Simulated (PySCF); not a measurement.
PySCF job for FHSi, SMILES F[SiH] (connectivity only; charge and spin as stated), charge +1, multiplicity 2, PBE/def2-TZVPD. The structure is a stationary point at TPSSh-D3(BJ)/def2-TZVPD. The multiplicity is an assumed one; other spin states were not compared. The isomer is the one that the SMILES or the coordinates give; other isomers of the formula were not compared.

```python
import numpy as np
from pyscf import gto, scf, dft, lo
from pyscf.data import radii
from pyscf.prop.polarizability import uks as pol

mol = gto.M(
    atom='''
    Si    0.12620770    0.54332216    0.00000000
    H    -1.17241521    1.32185315    0.00000000
    F    -0.06605473   -0.99204037    0.00000000
    ''',
    basis='def2-TZVPD',
    charge=1,
    spin=1,
    max_memory=1600,
    verbose=4,
)
mf = dft.UKS(mol, xc='pbe').density_fit(auxbasis='def2-universal-jkfit')
mf.grids.level = 3
mf.conv_tol = 1e-10
mf.max_cycle = 100
mf.kernel()
fine, coarse = mf.grids, dft.Grids(mol).set(level=1).build(with_non0tab=True)
for _ in range(3):  # follow internal instabilities
    mf.grids = coarse
    mo, _, stable, _ = mf.stability(return_status=True, nroots=4)
    mf.grids = fine
    if stable:
        break
    mf.kernel(mf.make_rdm1(mo, mf.mo_occ))
mf.analyze()

# [left out here: the lines that compute and print the populations, bond orders and multipoles]
```

Program output:

```
[...]
MO #43  energy= 0.44968771542856   | 0.456251541291833  occ= 0 | 0
MO #44  energy= 0.542748931950721  | 0.551232099481024  occ= 0 | 0
MO #45  energy= 0.583729163837324  | 0.600101888795304  occ= 0 | 0
MO #46  energy= 0.658589289619006  | 0.689571826835812  occ= 0 | 0
MO #47  energy= 0.670517350894943  | 0.693685818323085  occ= 0 | 0
MO #48  energy= 0.686754151752659  | 0.714241372823208  occ= 0 | 0
MO #49  energy= 0.706206096487095  | 0.727466726318608  occ= 0 | 0
MO #50  energy= 0.721376339942564  | 0.745140436466742  occ= 0 | 0
MO #51  energy= 0.721839914361125  | 0.747359589411708  occ= 0 | 0
MO #52  energy= 0.765135566987642  | 0.797370552649153  occ= 0 | 0
MO #53  energy= 0.773007505144886  | 0.806547871005745  occ= 0 | 0
MO #54  energy= 0.817739241123268  | 0.825927404357103  occ= 0 | 0
MO #55  energy= 0.852733430298549  | 0.871379053381947  occ= 0 | 0
MO #56  energy= 0.871542654228177  | 0.890977318867525  occ= 0 | 0
MO #57  energy= 0.875825016149965  | 0.893155805647279  occ= 0 | 0
MO #58  energy= 1.00413649478752   | 1.03072946232979   occ= 0 | 0
MO #59  energy= 1.1294319449769    | 1.16020438192596   occ= 0 | 0
MO #60  energy= 1.14516893351196   | 1.1613688259801    occ= 0 | 0
MO #61  energy= 1.15809021342787   | 1.18355845643197   occ= 0 | 0
MO #62  energy= 1.26251496282031   | 1.280765345483     occ= 0 | 0
MO #63  energy= 1.50956928560965   | 1.55636927464757   occ= 0 | 0
MO #64  energy= 1.59175051180045   | 1.63526262697034   occ= 0 | 0
MO #65  energy= 1.88863181923609   | 1.89206321013694   occ= 0 | 0
MO #66  energy= 1.88961560758378   | 1.89678629092179   occ= 0 | 0
MO #67  energy= 2.00285647454859   | 2.03870605398397   occ= 0 | 0
MO #68  energy= 2.1108393849773    | 2.11536665052862   occ= 0 | 0
MO #69  energy= 2.1935484691906    | 2.21284305845567   occ= 0 | 0
MO #70  energy= 2.37947156963082   | 2.39887353074484   occ= 0 | 0
MO #71  energy= 2.47221283408992   | 2.50640551763907   occ= 0 | 0
MO #72  energy= 2.94507508828223   | 2.94646877597963   occ= 0 | 0
MO #73  energy= 2.99980689051397   | 3.00732258014013   occ= 0 | 0
MO #74  energy= 3.4751777795524    | 3.47957507012823   occ= 0 | 0
MO #75  energy= 3.8364941706893    | 3.84221511909688   occ= 0 | 0
MO #76  energy= 5.5770295143672    | 5.58905430023061   occ= 0 | 0
MO #77  energy= 5.68451523122258   | 5.7072851324871    occ= 0 | 0
MO #78  energy= 5.88015487556333   | 5.88729045006905   occ= 0 | 0
MO #79  energy= 6.4260784614144    | 6.42940675630717   occ= 0 | 0
MO #80  energy= 6.42768470990817   | 6.43069252275318   occ= 0 | 0
MO #81  energy= 6.44479517883139   | 6.44883210302036   occ= 0 | 0
MO #82  energy= 6.45227399744822   | 6.45663108542346   occ= 0 | 0
MO #83  energy= 6.53678330638474   | 6.53960657134496   occ= 0 | 0
MO #84  energy= 6.54853414415772   | 6.55485796102172   occ= 0 | 0
MO #85  energy= 6.69481589120084   | 6.70083800438194   occ= 0 | 0
MO #86  energy= 7.98381532187331   | 7.98935754491024   occ= 0 | 0
MO #87  energy= 7.99384780786432   | 7.99968035585315   occ= 0 | 0
MO #88  energy= 8.13026730441562   | 8.13400210875748   occ= 0 | 0
MO #89  energy= 8.14976037888328   | 8.15887755653615   occ= 0 | 0
MO #90  energy= 8.33975151275824   | 8.34648468251245   occ= 0 | 0
MO #91  energy= 10.4182147888948   | 10.4285203971619   occ= 0 | 0
MO #92  energy= 56.3449099708816   | 56.3474638144246   occ= 0 | 0

To work with the spin densities directly, `use mulliken_meta_spin()` only printing them here.

 ** Mulliken spin pop alpha/beta on meta-lowdin orthogonal AOs **
 ** Mulliken Spin Density (per AO)  **
spin_pop of  0 Si 1s       -0.00000
spin_pop of  0 Si 2s        0.00000
spin_pop of  0 Si 3s        0.25802
spin_pop of  0 Si 4s        0.00101
spin_pop of  0 Si 5s        0.00007
spin_pop of  0 Si 6s        0.00005
spin_pop of  0 Si 2px       0.00001
spin_pop of  0 Si 2py      -0.00000
spin_pop of  0 Si 2pz      -0.00001
spin_pop of  0 Si 3px       0.43434
spin_pop of  0 Si 3py       0.01157
spin_pop of  0 Si 3pz       0.00804
spin_pop of  0 Si 4px       0.00658
spin_pop of  0 Si 4py       0.00029
spin_pop of  0 Si 4pz       0.00029
spin_pop of  0 Si 5px       0.00002
spin_pop of  0 Si 5py      -0.00001
spin_pop of  0 Si 5pz      -0.00000
spin_pop of  0 Si 6px       0.00002
spin_pop of  0 Si 6py       0.00000
spin_pop of  0 Si 6pz      -0.00000
spin_pop of  0 Si 3dxy      0.00326
spin_pop of  0 Si 3dyz     -0.00010
spin_pop of  0 Si 3dz^2     0.00215
spin_pop of  0 Si 3dxz     -0.00021
spin_pop of  0 Si 3dx2-y2    0.00087
spin_pop of  0 Si 4dxy      0.00049
spin_pop of  0 Si 4dyz     -0.00000
spin_pop of  0 Si 4dz^2     0.00014
spin_pop of  0 Si 4dxz     -0.00000
spin_pop of  0 Si 4dx2-y2    0.00007
spin_pop of  0 Si 5dxy      0.00004
spin_pop of  0 Si 5dyz      0.00000
spin_pop of  0 Si 5dz^2     0.00006
spin_pop of  0 Si 5dxz     -0.00000
spin_pop of  0 Si 5dx2-y2   -0.00001
spin_pop of  0 Si 4f-3      0.00019
spin_pop of  0 Si 4f-2     -0.00000
spin_pop of  0 Si 4f-1      0.00000
spin_pop of  0 Si 4f+0      0.00000
spin_pop of  0 Si 4f+1      0.00009
spin_pop of  0 Si 4f+2     -0.00007
spin_pop of  0 Si 4f+3     -0.00016
spin_pop of  1 H 1s        0.20421
spin_pop of  1 H 2s        0.00114
spin_pop of  1 H 3s        0.00024
spin_pop of  1 H 2px       0.00071
spin_pop of  1 H 2py       0.00033
spin_pop of  1 H 2pz       0.00002
spin_pop of  1 H 3px       0.00003
spin_pop of  1 H 3py       0.00060
spin_pop of  1 H 3pz       0.00003
spin_pop of  2 F 1s       -0.00000
spin_pop of  2 F 2s        0.00125
spin_pop of  2 F 3s        0.00006
spin_pop of  2 F 4s        0.00010
spin_pop of  2 F 5s        0.00012
spin_pop of  2 F 6s        0.00005
spin_pop of  2 F 2px       0.05499
spin_pop of  2 F 2py       0.01389
spin_pop of  2 F 2pz      -0.00796
spin_pop of  2 F 3px       0.00260
spin_pop of  2 F 3py      -0.00001
spin_pop of  2 F 3pz       0.00003
spin_pop of  2 F 4px       0.00008
spin_pop of  2 F 4py       0.00008
spin_pop of  2 F 4pz       0.00001
spin_pop of  2 F 5px      -0.00000
spin_pop of  2 F 5py       0.00003
spin_pop of  2 F 5pz      -0.00000
spin_pop of  2 F 3dxy      0.00002
spin_pop of  2 F 3dyz     -0.00004
spin_pop of  2 F 3dz^2     0.00007
spin_pop of  2 F 3dxz      0.00000
spin_pop of  2 F 3dx2-y2    0.00003
spin_pop of  2 F 4dxy      0.00005
spin_pop of  2 F 4dyz     -0.00003
spin_pop of  2 F 4dz^2     0.00007
spin_pop of  2 F 4dxz      0.00000
spin_pop of  2 F 4dx2-y2   -0.00000
spin_pop of  2 F 5dxy     -0.00002
spin_pop of  2 F 5dyz     -0.00000
spin_pop of  2 F 5dz^2     0.00005
spin_pop of  2 F 5dxz      0.00000
spin_pop of  2 F 5dx2-y2    0.00006
spin_pop of  2 F 4f-3     -0.00000
spin_pop of  2 F 4f-2      0.00000
spin_pop of  2 F 4f-1      0.00001
spin_pop of  2 F 4f+0      0.00000
spin_pop of  2 F 4f+1      0.00000
spin_pop of  2 F 4f+2     -0.00000
spin_pop of  2 F 4f+3      0.00000
 ** Mulliken Spin Density (per atom)  **
spin density of  0 Si =      0.72710
spin density of  1 H =      0.20731
spin density of  2 F =      0.06559
 ** Mulliken pop alpha/beta on meta-lowdin orthogonal AOs **
 ** Mulliken pop       alpha | beta **
pop of  0 Si 1s        0.99999 | 0.99999
pop of  0 Si 2s        0.99978 | 0.99977
pop of  0 Si 3s        0.81516 | 0.55713
pop of  0 Si 4s        0.00578 | 0.00477
pop of  0 Si 5s        0.00067 | 0.00060
pop of  0 Si 6s        0.00019 | 0.00014
pop of  0 Si 2px       0.99991 | 0.99990
pop of  0 Si 2py       0.99991 | 0.99991
pop of  0 Si 2pz       0.99988 | 0.99989
pop of  0 Si 3px       0.55831 | 0.12397
pop of  0 Si 3py       0.22036 | 0.20879
pop of  0 Si 3pz       0.08130 | 0.07326
pop of  0 Si 4px       0.01111 | 0.00453
pop of  0 Si 4py       0.00736 | 0.00707
pop of  0 Si 4pz       0.00298 | 0.00269
pop of  0 Si 5px       0.00006 | 0.00004
pop of  0 Si 5py       0.00177 | 0.00178
pop of  0 Si 5pz       0.00005 | 0.00005
pop of  0 Si 6px       0.00003 | 0.00001
pop of  0 Si 6py       0.00015 | 0.00015
pop of  0 Si 6pz       0.00001 | 0.00001
pop of  0 Si 3dxy      0.00989 | 0.00663
pop of  0 Si 3dyz      0.00428 | 0.00438
pop of  0 Si 3dz^2     0.00292 | 0.00077
pop of  0 Si 3dxz      0.00005 | 0.00026
pop of  0 Si 3dx2-y2    0.00379 | 0.00292
pop of  0 Si 4dxy      0.00218 | 0.00170
pop of  0 Si 4dyz      0.00109 | 0.00110
pop of  0 Si 4dz^2     0.00023 | 0.00009
pop of  0 Si 4dxz      0.00000 | 0.00001
pop of  0 Si 4dx2-y2    0.00062 | 0.00056
pop of  0 Si 5dxy      0.00021 | 0.00017
pop of  0 Si 5dyz      0.00008 | 0.00008
pop of  0 Si 5dz^2     0.00021 | 0.00015
pop of  0 Si 5dxz      0.00000 | 0.00000
pop of  0 Si 5dx2-y2    0.00060 | 0.00062
pop of  0 Si 4f-3      0.00045 | 0.00025
pop of  0 Si 4f-2      0.00000 | 0.00001
pop of  0 Si 4f-1      0.00002 | 0.00002
pop of  0 Si 4f+0      0.00016 | 0.00015
pop of  0 Si 4f+1      0.00022 | 0.00012
pop of  0 Si 4f+2      0.00017 | 0.00023
pop of  0 Si 4f+3      0.00027 | 0.00043
pop of  1 H 1s        0.56079 | 0.35658
pop of  1 H 2s        0.00590 | 0.00476
pop of  1 H 3s        0.00055 | 0.00031
pop of  1 H 2px       0.00248 | 0.00178
pop of  1 H 2py       0.00114 | 0.00081
pop of  1 H 2pz       0.00009 | 0.00007
pop of  1 H 3px       0.00023 | 0.00020
pop of  1 H 3py       0.00076 | 0.00016
pop of  1 H 3pz       0.00019 | 0.00015
pop of  2 F 1s        0.99998 | 0.99998
pop of  2 F 2s        0.91790 | 0.91664
pop of  2 F 3s        0.00063 | 0.00057
pop of  2 F 4s        0.00053 | 0.00043
pop of  2 F 5s        0.00042 | 0.00031
pop of  2 F 6s        0.00020 | 0.00014
pop of  2 F 2px       0.96205 | 0.90706
pop of  2 F 2py       0.88991 | 0.87602
pop of  2 F 2pz       0.90551 | 0.91347
pop of  2 F 3px       0.00332 | 0.00072
pop of  2 F 3py       0.00025 | 0.00026
pop of  2 F 3pz       0.00007 | 0.00004
pop of  2 F 4px       0.00071 | 0.00063
pop of  2 F 4py       0.00063 | 0.00055
pop of  2 F 4pz       0.00053 | 0.00053
pop of  2 F 5px       0.00051 | 0.00051
pop of  2 F 5py       0.00037 | 0.00034
pop of  2 F 5pz       0.00056 | 0.00056
pop of  2 F 3dxy      0.00210 | 0.00208
pop of  2 F 3dyz      0.00208 | 0.00212
pop of  2 F 3dz^2     0.00097 | 0.00090
pop of  2 F 3dxz      0.00003 | 0.00003
pop of  2 F 3dx2-y2    0.00283 | 0.00280
pop of  2 F 4dxy      0.00081 | 0.00076
pop of  2 F 4dyz      0.00075 | 0.00079
pop of  2 F 4dz^2     0.00038 | 0.00031
pop of  2 F 4dxz      0.00001 | 0.00001
pop of  2 F 4dx2-y2    0.00095 | 0.00095
pop of  2 F 5dxy      0.00009 | 0.00010
pop of  2 F 5dyz      0.00008 | 0.00008
pop of  2 F 5dz^2     0.00013 | 0.00008
pop of  2 F 5dxz      0.00000 | 0.00000
pop of  2 F 5dx2-y2    0.00016 | 0.00010
pop of  2 F 4f-3      0.00007 | 0.00007
pop of  2 F 4f-2      0.00000 | 0.00000
pop of  2 F 4f-1      0.00004 | 0.00004
pop of  2 F 4f+0      0.00002 | 0.00002
pop of  2 F 4f+1      0.00000 | 0.00000
pop of  2 F 4f+2      0.00003 | 0.00003
pop of  2 F 4f+3      0.00006 | 0.00005
In total            12.00000 | 11.00000
 [note: PySCF takes these on meta-Lowdin orbitals]
 ** Mulliken atomic charges   ( Nelec_alpha | Nelec_beta ) **
charge of  0Si =      1.26273  (     6.73219      6.00509 )
charge of  1H =      0.06305  (     0.57213      0.36482 )
charge of  2F =     -0.32577  (     4.69568      4.63009 )

WARN: System has nonzero charge 1; the dipole moment is origin-dependent.
Location of origin: [0. 0. 0.]

Dipole moment(X, Y, Z, Debye):  0.10504,  3.54868, -0.00000
Mulliken charges [0.7751 0.2101 0.0148] spin [0.7043 0.2411 0.0547]
lowdin charges [ 1.1572 -0.0153 -0.1419] spin [0.6715 0.1914 0.1371]
meta_lowdin charges [ 1.2627  0.063  -0.3258] spin [0.7271 0.2073 0.0656]
bond order Si1-H2: Mayer 0.841, Wiberg (Lowdin) 0.991
bond order Si1-F3: Mayer 1.378, Wiberg (Lowdin) 2.385
bond order H2-F3: Mayer 0.024, Wiberg (Lowdin) 0.225
dipole / D [ 0.105   3.5487 -0.    ] traceless quadrupole (Buckingham) / D A [[-0.9425 -0.8543 -0.    ]
 [-0.8543  0.7683  0.    ]
 [-0.      0.      0.1742]]
ESP charges [ 0.9994  0.0901 -0.0896]
Isotropic polarizability 21.200860649
Polarizability anisotropy 2.86961315366
 [note: PySCF takes this from the diagonal elements only (xx 21.97, yy 22.33, zz 19.30 bohr^3); it leaves out xy = -2.12 bohr^3, so the true, rotation-invariant anisotropy is larger]
```

Self-consistency was reached.

Cost: around 50 core-seconds (rough).
